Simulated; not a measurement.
Ionisation ladder of gadolinium, from Gd to Gd21+. Each ion is in the ground configuration listed by NIST, and IE = E(next ion) - E(this ion). Method: scalar-relativistic Kohn-Sham, PBE, spin-polarised, spherical densities, finite nucleus; open shells are filled with parallel spins first (spin-orbit coupling, left out, can overturn this in heavy ions); Fermi nuclear charge, rms radius 5.1569 fm; computed with a radial shooting solver on a logarithmic mesh with Libxc functionals.

| species | configuration | IE, Delta-SCF (eV) | -e(HOMO) (eV) | HOMO | <r> HOMO (bohr) | IE, NIST (eV) | kind | error (eV) |
|---|---|---|---|---|---|---|---|---|
| Gd | [Xe] 4f7 5d1 6s2 | 5.994 | 2.955 | 5d up | 2.74 | 6.150 | exp. | -0.155 |
| Gd+ | [Xe] 4f7 5d1 6s1 | 12.549 | 9.031 | 5d up | 2.52 | 12.08 | semi-emp. | +0.473 |
| Gd2+ | [Xe] 4f7 5d1 | 20.360 | 15.772 | 5d up | 2.33 | 20.54 | semi-emp. | -0.180 |
| Gd3+ | [Xe] 4f7 | 45.421 | 35.595 | 4f up | 0.840 | 44.4 | semi-emp. | +0.981 |
| Gd4+ | [Xe] 4f6 | 72.894 | 55.535 | 4f up | 0.793 | - |  | - |
| Gd5+ | [Kr] 4d10 4f6 5s2 5p5 | 86.934 | 72.095 | 4f up | 0.783 | 89 | theory | -2.066 |
| Gd6+ | [Kr] 4d10 4f6 5s2 5p4 | 101.18 | 89.377 | 4f up | 0.773 | 106 | theory | -4.8 |
| Gd7+ | [Kr] 4d10 4f6 5s2 5p3 | 122.61 | 107.33 | 4f up | 0.763 | 123 | theory | -0.4 |
| Gd8+ | [Kr] 4d10 4f6 5s2 5p2 | 138.53 | 125.68 | 4f up | 0.752 | 144 | theory | -5.5 |
| Gd9+ | [Kr] 4d10 4f5 5s2 5p2 | 157.81 | 149.64 | 5p up | 1.31 | 165 | theory | -7.2 |
| Gd10+ | [Kr] 4d10 4f5 5s2 5p1 | 174.39 | 166.15 | 5p up | 1.29 | 183 | theory | -8.6 |
| Gd11+ | [Kr] 4d10 4f5 5s2 | 206.07 | 191.61 | 4f up | 0.703 | 213 | theory | -6.9 |
| Gd12+ | [Kr] 4d10 4f4 5s2 | 253.50 | 220.73 | 4f up | 0.681 | 246 | theory | +7.5 |
| Gd13+ | [Kr] 4d10 4f5 | 249.51 | 236.53 | 4f up | 0.685 | 268 | theory | -18.5 |
| Gd14+ | [Kr] 4d10 4f2 5s2 | 285.30 | 279.41 | 5s down | 1.10 | 288 | theory | -2.7 |
| Gd15+ | [Kr] 4d10 4f3 | 315.69 | 299.14 | 4f up | 0.646 | 319 | theory | -3.3 |
| Gd16+ | [Kr] 4d10 4f2 | 349.56 | 332.41 | 4f up | 0.629 | 352 | theory | -2.4 |
| Gd17+ | [Kr] 4d10 4f1 | 384.63 | 366.90 | 4f up | 0.613 | 384 | theory | +0.2 |
| Gd18+ | [Kr] 4d10 | 568.41 | 550.25 | 4d | 0.583 | 565 | theory | +3.4 |
| Gd19+ | [Kr] 4d9 | 605.55 | 587.14 | 4d down | 0.577 | 601 | theory | +4.6 |
| Gd20+ | [Kr] 4d8 | 643.22 | 624.56 | 4d down | 0.570 | 639 | theory | +4.2 |
| Gd21+ | [Kr] 4d7 | 681.35 | 662.48 | 4d down | 0.564 | 680 | theory | +1.3 |

Reference values: NIST Atomic Spectra Database (exp. = measured, semi-emp. = semi-empirical, theory = theoretical value adopted there). Errors are taken from the NIST values before rounding. The ionisation energy per charge of the ion left behind rises most, in proportion, at Gd3+ ([Xe] 4f7), from 6.787 to 11.355 eV. Against the entries that are not theoretical the mean signed error is +0.7 % and the largest +3.9 %. Open shells are spherical and high-spin; term and fine-structure splittings are not resolved. Spin-orbit splitting is averaged out at the scalar-relativistic level. Where the value falls from one ion to the next, the NIST configurations are not the lowest of this model. No tabulated value is given for the 4+ ions of Nd, Pm and Eu to Yb, where it belongs to another shell than the one emptied here.

Run times: 23 timed runs behind this needed 0.16 to 0.27 s of wall time each (median 0.21 s), on one thread (processor not recorded).
